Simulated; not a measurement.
Pu51+, configuration [Ar] 3d10 4s2 4p5.5 4d7 5d0.5 (fractional occupations, a model configuration). Method: Dirac Kohn-Sham, LDA (Slater exchange, Perdew-Zunger correlation), spin-unpolarised, spherical densities, finite nucleus; open shells fill j = l - 1/2 first; Fermi nuclear charge, rms radius 5.8948 fm; computed with a radial shooting solver on a logarithmic mesh with Libxc functionals.

Unscreened Slater integrals over Kohn-Sham orbitals (hartree). Large and small components are both included. Empty in this configuration: 5d5/2.

| integral | value |
|---|---|
| F0(5d3/2,5d3/2) | 1.6767 |
| F2(5d3/2,5d3/2) | 0.86081 |
| F0(5d3/2,4d5/2) | 2.0181 |
| F2(5d3/2,4d5/2) | 0.73075 |
| G2(5d3/2,4d5/2) | 0.22385 |
| G4(5d3/2,4d5/2) | 0.19749 |
| F0(5d3/2,4d3/2) | 2.0307 |
| F2(5d3/2,4d3/2) | 0.72170 |
| G0(5d3/2,4d3/2) | 0.18585 |
| G2(5d3/2,4d3/2) | 0.22801 |
| F0(5d3/2,4p3/2) | 2.0063 |
| F2(5d3/2,4p3/2) | 0.72892 |
| G1(5d3/2,4p3/2) | 0.15865 |
| G3(5d3/2,4p3/2) | 0.17481 |
| F0(5d3/2,5d5/2) | 1.6617 |
| F2(5d3/2,5d5/2) | 0.85317 |
| G2(5d3/2,5d5/2) | 0.84878 |
| G4(5d3/2,5d5/2) | 0.59078 |
| F0(4d5/2,4d5/2) | 2.9329 |
| F2(4d5/2,4d5/2) | 1.4862 |
| F4(4d5/2,4d5/2) | 1.0127 |
| F0(4d5/2,4d3/2) | 2.9693 |
| F2(4d5/2,4d3/2) | 1.4999 |
| G2(4d5/2,4d3/2) | 1.4858 |
| G4(4d5/2,4d3/2) | 1.0130 |
| F0(4d5/2,4p3/2) | 2.9016 |
| F2(4d5/2,4p3/2) | 1.4725 |
| G1(4d5/2,4p3/2) | 1.8034 |
| G3(4d5/2,4p3/2) | 1.1620 |
| F0(4d5/2,5d5/2) | 1.9911 |
| F2(4d5/2,5d5/2) | 0.71338 |
| F4(4d5/2,5d5/2) | 0.38740 |
| G0(4d5/2,5d5/2) | 0.18064 |
| G2(4d5/2,5d5/2) | 0.22435 |
| G4(4d5/2,5d5/2) | 0.19594 |
| F0(4d3/2,4d3/2) | 3.0077 |
| F2(4d3/2,4d3/2) | 1.5173 |
| F0(4d3/2,4p3/2) | 2.9361 |
| F2(4d3/2,4p3/2) | 1.4815 |
| G1(4d3/2,4p3/2) | 1.7802 |
| G3(4d3/2,4p3/2) | 1.1520 |
| F0(4d3/2,5d5/2) | 2.0033 |
| F2(4d3/2,5d5/2) | 0.70446 |
| G2(4d3/2,5d5/2) | 0.22386 |
| G4(4d3/2,5d5/2) | 0.19408 |
| F0(4p3/2,4p3/2) | 2.8813 |
| F2(4p3/2,4p3/2) | 1.4865 |
| F0(4p3/2,5d5/2) | 1.9795 |
| F2(4p3/2,5d5/2) | 0.71135 |
| G1(4p3/2,5d5/2) | 0.15982 |
| G3(4p3/2,5d5/2) | 0.17339 |
| F0(5d5/2,5d5/2) | 1.6473 |
| F2(5d5/2,5d5/2) | 0.84696 |
| F4(5d5/2,5d5/2) | 0.58919 |

The calculation behind this needed 0.11 s of wall time on one thread (processor not recorded).
